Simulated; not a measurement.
Values are calculated unless marked as measured or tabulated.
Co3+, configuration [Ar] 3d6.

Code: a radial shooting solver on a logarithmic mesh with Libxc functionals. Model: non-relativistic Kohn-Sham, PBE, spin-polarised, spherical densities, point nucleus; open shells are filled with parallel spins first.

Energy parts (hartree):
total: -1380.29962
kinetic: 1379.32050
electron-nucleus: -3255.72729
Hartree: 554.09875
exchange-correlation: -57.99159

Orbitals (lengths in bohr, moments of r in powers of bohr; r(max) is where P^2 peaks):
| orbital | occ. | eigenvalue (hartree) | <1/r> | <r^4> | r(max) |
|---|---|---|---|---|---|
| 1s down | 1 | -277.6236 | 26.51 | 0.00004807 | 0.03750 |
| 1s up | 1 | -277.6232 | 26.51 | 0.00004808 | 0.03750 |
| 2s up | 1 | -33.91110 | 5.702 | 0.01086 | 0.2161 |
| 2s down | 1 | -33.82466 | 5.712 | 0.01078 | 0.2159 |
| 2p up | 3 | -29.62272 | 5.658 | 0.008014 | 0.1733 |
| 2p down | 3 | -29.55860 | 5.667 | 0.007934 | 0.1731 |
| 3s up | 1 | -5.14516 | 1.820 | 0.7729 | 0.6745 |
| 3s down | 1 | -4.96689 | 1.810 | 0.7906 | 0.6757 |
| 3p up | 3 | -3.85841 | 1.701 | 1.006 | 0.6785 |
| 3p down | 3 | -3.68287 | 1.688 | 1.045 | 0.6803 |
| 3d up | 5 | -1.73501 | 1.400 | 2.620 | 0.6508 |
| 3d down | 1 | -1.56824 | 1.369 | 3.128 | 0.6587 |

The highest occupied level is 3d down at -42.674 eV. For comparison, the ionisation energy in NIST's Atomic Spectra Database is 51.3 eV (semi-empirical). In exact Kohn-Sham theory the highest level is minus the ionisation energy, but local and semilocal functionals leave it too shallow, through self-interaction and a potential that decays too fast; potentials with the right tail come closer. The electron density at the nucleus is 1.337e+04 e/bohr^3.

Time and hardware: the run behind this needed 0.16 s of wall time on one thread (processor not recorded).
